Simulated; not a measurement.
The promethium ion Pm3+, 58 electrons, occupied as [Xe] 4f4 (the NIST ground configuration). Calculated with a radial shooting solver on a logarithmic mesh with Libxc functionals: Dirac Kohn-Sham, SOGGA, spin-unpolarised, spherical densities, finite nucleus; open shells fill j = l - 1/2 first; Fermi nuclear charge, rms radius 4.962 fm.

Spin-orbit splittings of the eigenvalues, e(l+1/2) - e(l-1/2), with zeta = 2 splitting/(2l+1) and mean radii in bohr:

shell,occ.,splitting (eV),zeta (eV),<r> j=l-1/2,<r> j=l+1/2
2p,6,559.8,373.2,0.08246,0.08898
3p,6,112.5,75.02,0.2499,0.2625
3d,10,24.39,9.756,0.2340,0.2379
4p,6,24.72,16.48,0.6071,0.6355
4d,10,4.415,1.766,0.6795,0.6895
4f,4,0.5284,0.1510,0.9338,0.9437
5p,6,3.664,2.443,1.559,1.637
5d,0,0.3840,0.1536,2.213,2.245

The calculation behind this took 0.12 s on one thread (processor not recorded).
